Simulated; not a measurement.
All-electron atom: Mn2+ in [Ne] 3s2 3p4 3d5 4d2 (not the ground configuration).

Method: non-relativistic Kohn-Sham, TPSS, spin-unpolarised, spherical densities, point nucleus; meta-GGA in the generalised Kohn-Sham scheme; computed with a radial shooting solver on a logarithmic mesh with Libxc functionals.

Energy parts (eV):
part                      energy
total                 -31143.275
kinetic                31119.753
electron-nucleus      -73105.877
Hartree                12208.547
exchange-correlation   -1365.698

Orbitals (lengths in bohr, moments of r in powers of bohr; <r^-3> diverges for s and p1/2):
1s: occ. 2; eigenvalue (eV) -6438.531
2s: occ. 2; eigenvalue (eV) -781.2207
2p: occ. 6; eigenvalue (eV) -675.3974; <r^-3> 405.7
3s: occ. 2; eigenvalue (eV) -125.9790
3p: occ. 4; eigenvalue (eV) -95.0938; <r^-3> 52.63
3d: occ. 5; eigenvalue (eV) -45.0962; <r^-3> 5.354
4s: occ. 0; eigenvalue (eV) -27.0257
4p: occ. 0; eigenvalue (eV) -20.4292; <r^-3> 5.971
4d: occ. 2; eigenvalue (eV) -11.7182; <r^-3> 0.4611

The highest occupied level is 4d at -11.718 eV. The configuration is held as typed, so some empty levels lie below it. The electron density at the nucleus is 1.057e+04 e/bohr^3.

The calculation behind this needed 0.07 s (wall time) on one thread (processor not recorded).
